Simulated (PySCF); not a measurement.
Job file and geometry (Å, from GFN2-xTB) of an NMR shielding run on `[CH3][GeH2][C](=O)OC=O`, C₃H₆GeO₃, GIAO PBE0/pcSseg-1 NMR shielding, non-relativistic, gas phase in PySCF; density fitting, a coarse starting grid and PySCF grid level 2 are the driver's defaults:

```
$ OMP_NUM_THREADS=1 python probes_run.py task.json out

{"job": {"kind": "nmr", "xc": "PBE0", "basis": "pcSseg-1"}, "charge": 0, "multiplicity": 1}
C     -2.042283     0.625912     0.392374
Ge    -1.067351    -0.751919    -0.620789
C      0.777819    -0.878212     0.102721
O      1.277886    -1.729889     0.759569
O      1.421269     0.283463    -0.302149
C      2.673955     0.624498     0.080064
O      3.379838     0.060899     0.844534
H     -1.531864     1.583316     0.314742
H     -2.103466     0.352000     1.443310
H     -3.052179     0.742718     0.008586
H     -1.714904    -2.101256    -0.520559
H     -0.952294    -0.370899    -2.069072
H      2.929185     1.559857    -0.451057
```

Q: Write the output of this run.

A: 
```
coarse grid: 53328 points
cycle   1  E = -2419.4135882425  dE =  5.038e-01  |g| = 1.419e+00  |ddm| = 3.379e+00
cycle   2  E = -2418.4490047725  dE =  9.646e-01  |g| = 2.640e+00  |ddm| = 2.277e+00
cycle   3  E = -2419.6517940004  dE = -1.203e+00  |g| = 5.704e-01  |ddm| = 1.847e+00
cycle   4  E = -2419.7048389605  dE = -5.304e-02  |g| = 1.567e-01  |ddm| = 3.888e-01
cycle   5  E = -2419.7086343325  dE = -3.795e-03  |g| = 4.434e-02  |ddm| = 9.177e-02
cycle   6  E = -2419.7089082621  dE = -2.739e-04  |g| = 1.057e-02  |ddm| = 2.309e-02
cycle   7  E = -2419.7089266436  dE = -1.838e-05  |g| = 1.932e-03  |ddm| = 8.336e-03
cycle   8  E = -2419.7089272675  dE = -6.239e-07  |g| = 9.955e-04  |ddm| = 1.956e-03
final grid: 112520 points
cycle   9  E = -2419.7089591300  dE =  4.409e-07  |g| = 1.885e-03  |ddm| = 1.852e-03
cycle  10  E = -2419.7089572754  dE =  1.855e-06  |g| = 3.735e-03  |ddm| = 2.910e-03
cycle  11  E = -2419.7089597662  dE = -2.491e-06  |g| = 2.234e-04  |ddm| = 1.954e-03
cycle  12  E = -2419.7089597759  dE = -9.635e-09  |g| = 4.543e-05  |ddm| = 1.480e-04
cycle  13  E = -2419.7089597762  dE = -3.852e-10  |g| = 4.962e-06  |ddm| = 2.886e-05
converged SCF energy = -2419.7089597762

GIAO shielding tensors (ppm)
atom      isotropic    diamagn.    paramagn.     s11        s22        s33       span
  0 C      193.163     251.159     -57.996    187.618    194.676    197.195      9.576
  1 Ge    1505.199    2754.485   -1249.286   1449.599   1520.139   1545.859     96.259
  2 C        5.741     256.242    -250.501   -122.105     56.446     82.881    204.986
  3 O     -234.883     402.135    -637.018   -667.823   -292.544    255.718    923.541
  4 O       -5.776     408.270    -414.046   -278.489    125.689    135.470    413.959
  5 C       28.573     244.540    -215.966    -86.775     69.973    102.521    189.296
  6 O     -160.267     397.798    -558.065   -511.160   -258.830    289.188    800.348
  7 H       31.022      31.311      -0.289     25.663     28.639     38.764     13.101
  8 H       30.992      30.149       0.843     25.950     28.086     38.941     12.991
  9 H       31.243      28.204       3.038     26.085     27.659     39.984     13.899
 10 H       27.624      28.610      -0.985     21.241     22.430     39.202     17.961
 11 H       27.411      28.878      -1.467     21.339     22.447     38.448     17.109
 12 H       23.635      26.291      -2.656     18.639     24.207     28.059      9.420
```

Relativistic effects, spin–orbit coupling among them, are left out; they matter for Ge and for the light atoms bonded to it.

Size and cost of the density-fitted run: 173 basis functions, 55 s wall time on 1 thread of an Arm Neoverse N1, shared host; peak memory 0.83 GiB.
